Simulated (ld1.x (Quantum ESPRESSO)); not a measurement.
## uranium: RRKJ pseudisation with BLYP, scalar-relativistic reference atom.

ld1.x (Quantum ESPRESSO) 7.5 was run on this input:

```
&input
   title='U', zed=92., rel=1, dft='BLYP', iswitch=3,
   config='[Rn] 5f3 6d1 7s2 7p0',
   nld=4, rlderiv=4.30, eminld=-6.0, emaxld=5.0, deld=0.02
 /
 &inputp
   pseudotype=2, tm=.false., rho0=0.01, lloc=0,
   nlcc=.true., rcore=1.25,
   file_pseudopw='U.UPF', file_wfcaegen='ae.wfc', file_wfcncgen='nc.wfc', file_beta='beta', file_chi='chi'
 /
4
6P  2  1   6.00   0.00  2.30  2.30  0.0
6D  3  2   1.00   0.00  3.95  3.95  0.0
5F  4  3   3.00   0.00  1.25  1.25  0.0
6S  1  0   2.00   0.00  1.85  1.85  0.0
 &test
   configts(1)='5f3 6s2 6p6 6d1 7s2 7p0'
 /
```

Command:

```bash
ld1.x < U.in > U.out
```

The program printed (shortened: banner, matrices, multipoles, cross overlaps and the repeated all-electron block are left out):

```
Program LD1 v.7.5
     --------------------------- All-electron run ----------------------------

     U
     scalar relativistic calculation

     atomic number is 92.00
     dft =BLYP   lsd =0 sic =0 latt =0  beta=0.20 tr2=1.0E-14
     Exchange-correlation= BLYP
                           (   1   3   1   3   0   0   0)
     mesh =1291 r(mesh) =  99.80432 a.u. xmin = -7.00 dx = 0.01250
     1 Ry =  13.60569312 eV, c = 137.03599908

     n l     nl                  e(Ry)          e(Ha)          e(eV)
     1 0     1S 1( 2.00)     -8534.6916     -4267.3458   -116120.3941
     2 0     2S 1( 2.00)     -1595.7590      -797.8795    -21711.4079
     2 1     2P 1( 6.00)     -1324.7870      -662.3935    -18024.6453
     3 0     3S 1( 2.00)      -402.8696      -201.4348     -5481.3200
     3 1     3P 1( 6.00)      -327.6964      -163.8482     -4458.5361
     4 0     4S 1( 2.00)      -102.6331       -51.3166     -1396.3950
     4 1     4P 1( 6.00)       -78.0935       -39.0467     -1062.5156
     3 2     3D 1(10.00)      -262.7194      -131.3597     -3574.4796
     5 0     5S 1( 2.00)       -22.7906       -11.3953      -310.0820
     5 1     5P 1( 6.00)       -15.2087        -7.6044      -206.9252
     4 2     4D 1(10.00)       -53.4746       -26.7373      -727.5595
     6 0     6S 1( 2.00)        -3.5035        -1.7518       -47.6681
     5 2     5D 1(10.00)        -7.2533        -3.6266       -98.6859
     4 3     4F 1(14.00)       -27.3771       -13.6885      -372.4842
     6 1     6P 1( 6.00)        -1.6915        -0.8458       -23.0144
     5 3     5F 1( 3.00)        -0.2282        -0.1141        -3.1046
     6 2     6D 1( 1.00)        -0.1590        -0.0795        -2.1632
     7 0     7S 1( 2.00)        -0.3011        -0.1506        -4.0972
     7 1     7P 1( 0.00)        -0.0766        -0.0383        -1.0424

     final scf error:  8.4E-15 reached in  31 iterations

     Etot =  -55960.664946 Ry,  -27980.332473 Ha, -761383.634217 eV

     Ekin =   65908.433975 Ry,   32954.216988 Ha,  896729.926883 eV
     Encl = -141744.965600 Ry,  -70872.482800 Ha,-1928538.503686 eV
     Eh   =   20822.020333 Ry,   10411.010166 Ha,  283298.018848 eV
     Exc  =    -946.153654 Ry,    -473.076827 Ha,  -12873.076262 eV

     normalization and overlap integrals

     s(1S/1S) =  1.000000  <r> =   0.0136  <r2> =    0.0003  r(max) =   0.0082
     s(2S/2S) =  1.000000  <r> =   0.0573  <r2> =    0.0039  r(max) =   0.0481
     s(2P/2P) =  1.000000  <r> =   0.0534  <r2> =    0.0035  r(max) =   0.0414
     s(3S/3S) =  1.000000  <r> =   0.1478  <r2> =    0.0250  r(max) =   0.1358
     s(3P/3P) =  1.000000  <r> =   0.1521  <r2> =    0.0269  r(max) =   0.1392
     s(4S/4S) =  1.000000  <r> =   0.3201  <r2> =    0.1156  r(max) =   0.3060
     s(4P/4P) =  1.000000  <r> =   0.3450  <r2> =    0.1351  r(max) =   0.3257
     s(3D/3D) =  1.000000  <r> =   0.1383  <r2> =    0.0224  r(max) =   0.1140
     s(5S/5S) =  1.000000  <r> =   0.6667  <r2> =    0.4966  r(max) =   0.6317
     s(5P/5P) =  1.000000  <r> =   0.7512  <r2> =    0.6332  r(max) =   0.7070
     s(4D/4D) =  1.000000  <r> =   0.3581  <r2> =    0.1475  r(max) =   0.3298
     s(6S/6S) =  1.000000  <r> =   1.4702  <r2> =    2.4146  r(max) =   1.3542
     s(5D/5D) =  1.000000  <r> =   0.8833  <r2> =    0.8861  r(max) =   0.8011
     s(4F/4F) =  1.000000  <r> =   0.3546  <r2> =    0.1473  r(max) =   0.2839
     s(6P/6P) =  1.000000  <r> =   1.8216  <r2> =    3.7386  r(max) =   1.6132
     s(5F/5F) =  1.000000  <r> =   1.5028  <r2> =    2.8787  r(max) =   1.0679
     s(6D/6D) =  1.000000  <r> =   3.3076  <r2> =   13.2256  r(max) =   2.4369
     s(7S/7S) =  1.000000  <r> =   4.0691  <r2> =   18.7674  r(max) =   3.4581
     s(7P/7P) =  1.000000  <r> =   6.2987  <r2> =   45.9795  r(max) =   5.0948

     ------------------------ End of All-electron run ------------------------

     --------------------- Generating NC pseudopotential ---------------------

      Generating local pot.: lloc=0, matching radius rcloc =   1.8500

      Computing core charge for nlcc:

       r > 1.26 : true rho core
       r < 1.26 : rho core = a sin(br)/r    a=  12.70  b=   2.17

      Integrated core pseudo-charge :  11.10

      Wfc   6P  rcut= 2.289  Estimated cut-off energy=       34.55 Ry
      This function has    0 nodes for 0 < r <    2.289

      Wfc   6D  rcut= 3.968  Estimated cut-off energy=       14.90 Ry
      This function has    0 nodes for 0 < r <    3.968

      Wfc   5F  rcut= 1.256  Estimated cut-off energy=      185.65 Ry
      This function has    0 nodes for 0 < r <    1.256

     ------------------- End of pseudopotential generation -------------------

     Computing logarithmic derivative in   4.30373
     Message from routine compute phi:
     negative determinant

      ld=  -0.105792 f2ae -0.154278 faenor  0.464447
     Computing logarithmic derivative in   4.30373
     Computing the partial wave expansion
       no projector for channel:   0
     R is outside the sphere for l=    1 j= 0.00
     R is outside the sphere for l=    2 j= 0.00
     R is outside the sphere for l=    3 j= 0.00

     ---------------------- Testing the pseudopotential ----------------------

     U
     scalar relativistic calculation

     atomic number is 92.00   valence charge is 14.00
     dft =BLYP   lsd =0 sic =0 latt =0  beta=0.20 tr2=1.0E-14
     mesh =1291 r(mesh) =  99.80432 xmin = -7.00 dx = 0.01250

     n l     nl             e AE (Ry)        e PS (Ry)    De AE-PS (Ry)
     4 3     5F   1( 3.00)       -0.22818       -0.22818       -0.00000
     1 0     6S   1( 2.00)       -3.50354       -3.50355        0.00001
     2 1     6P   1( 6.00)       -1.69153       -1.69153        0.00000
     3 2     6D   1( 1.00)       -0.15899       -0.15899        0.00000
     2 0     7S   1( 2.00)       -0.30114       -0.31577        0.01463  !
     3 1     7P   1( 0.00)       -0.07661       -0.07776        0.00115

     eps = 9.3E-15  iter = 16

     Etot =  -55960.664946 Ry,  -27980.332473 Ha, -761383.634217 eV
     Etotps =  -118.334967 Ry,     -59.167483 Ha,   -1610.029240 eV

     Ekin =      47.980530 Ry,      23.990265 Ha,     652.808365 eV
     Encl =    -205.196797 Ry,    -102.598398 Ha,   -2791.844647 eV
     Ehrt =      87.082950 Ry,      43.541475 Ha,    1184.823898 eV
     Ecxc =     -30.572997 Ry,     -15.286498 Ha,    -415.966809 eV
     (Ecc =     -14.906746 Ry,      -7.453373 Ha,    -202.816612 eV)
     Epseu=     -17.628653 Ry,      -8.814327 Ha,    -239.850047 eV

     ---------------------- End of pseudopotential test ----------------------
```

ld1.x takes every shell without a wave as core, so the model core holds the 7s electrons as well and exchange and correlation see them twice. This cancels in the reference configuration, but the file is broken for other ones, and its errors say nothing about a proper core correction.

Generation and configuration tests took about 6.2 s on one core of a shared server CPU.
